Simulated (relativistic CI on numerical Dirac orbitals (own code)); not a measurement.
## Inner-shell lines of Tb LXIII

These numbers are calculated, not measured: Dirac-Coulomb-Breit CI, KLI orbitals optimised for each configuration, a model potential for QED, valence Slater integrals scaled by 0.9 (own radial code, finite nucleus).

CI space: 1s2.2s, 1s.2s.2p, 1s.2s.3p, 1s.2p2, 1s.2p.3p, 1s2.2p. Levels of other configurations are missing.

The table holds the strongest lines. The upper levels have an inner-shell vacancy. Auger decay, open to those above the ionisation limit, is not computed, and radiative decays to configurations outside the model are missing too. Absolute energies can be off by a few tenths of a per cent, and at this charge the scaling can make term splittings too narrow, so close lines can change order. LS names give the leading component, which can be well under half, for lower levels too. Brackets number the levels in order of energy.

| E (eV) | Upper | Lower | A (s⁻¹) | gA (s⁻¹) |
| --- | --- | --- | --- | --- |
| 44567.4 | 1s.2s.2p 4P°_3/2 [5] | 1s2.2s 2S_1/2 [1] | 6.59e+15 | 2.64e+16 |
| 44580.8 | 1s.2p2 4P_3/2 [12] | 1s2.2p 2P°_3/2 [3] | 4.49e+15 | 1.79e+16 |
| 44582.5 | 1s.2p2 4P_1/2 [7] | 1s2.2p 2P°_1/2 [2] | 1.06e+16 | 2.12e+16 |
| 44585.8 | 1s.2p2 2D_5/2 [13] | 1s2.2p 2P°_3/2 [3] | 7.07e+15 | 4.24e+16 |
| 44609.4 | 1s.2p2 2P_1/2 [14] | 1s2.2p 2P°_3/2 [3] | 7.18e+15 | 1.44e+16 |
| 44636.4 | 1s.2p2 2D_3/2 [15] | 1s2.2p 2P°_3/2 [3] | 2.76e+15 | 1.11e+16 |
| 44681.1 | 1s.2s.2p 2P°_1/2 [6] | 1s2.2s 2S_1/2 [1] | 5.13e+15 | 1.03e+16 |
| 45449.8 | 1s.2p2 2P_1/2 [14] | 1s2.2p 2P°_1/2 [2] | 1.41e+16 | 2.82e+16 |
| 45456.9 | 1s.2p2 4P_5/2 [16] | 1s2.2p 2P°_3/2 [3] | 3.64e+15 | 2.19e+16 |
| 45474.9 | 1s.2s.2p 2P°_3/2 [9] | 1s2.2s 2S_1/2 [1] | 1.13e+16 | 4.52e+16 |
| 45476.8 | 1s.2p2 2D_3/2 [15] | 1s2.2p 2P°_1/2 [2] | 1.25e+16 | 5.01e+16 |
| 45505.0 | 1s.2p2 2P_3/2 [17] | 1s2.2p 2P°_3/2 [3] | 2.06e+16 | 8.23e+16 |
| 45517.5 | 1s.2s.2p 2P°_1/2 [10] | 1s2.2s 2S_1/2 [1] | 1.28e+16 | 2.57e+16 |
| 45528.0 | 1s.2p2 2S_1/2 [18] | 1s2.2p 2P°_3/2 [3] | 1.04e+16 | 2.09e+16 |
| 45561.1 | 1s.2s.2p 2P°_3/2 [11] | 1s2.2s 2S_1/2 [1] | 2.76e+15 | 1.10e+16 |
| 52892.9 | 1s.2p.3p 2D_5/2 [33] | 1s2.2p 2P°_3/2 [3] | 1.61e+15 | 9.67e+15 |
| 53137.5 | 1s.2p.3p 2D_3/2 [32] | 1s2.2p 2P°_1/2 [2] | 2.33e+15 | 9.32e+15 |
| 53161.0 | 1s.2p.3p 4P_5/2 [39] | 1s2.2p 2P°_3/2 [3] | 2.10e+15 | 1.26e+16 |
| 53171.5 | 1s.2s.3p 2P°_3/2 [26] | 1s2.2s 2S_1/2 [1] | 2.26e+15 | 9.03e+15 |
| 53183.4 | 1s.2p.3p 2D_5/2 [41] | 1s2.2p 2P°_3/2 [3] | 1.51e+15 | 9.06e+15 |

Run time: the calculation behind this needed 0.12 s of wall time on one thread (processor not recorded).
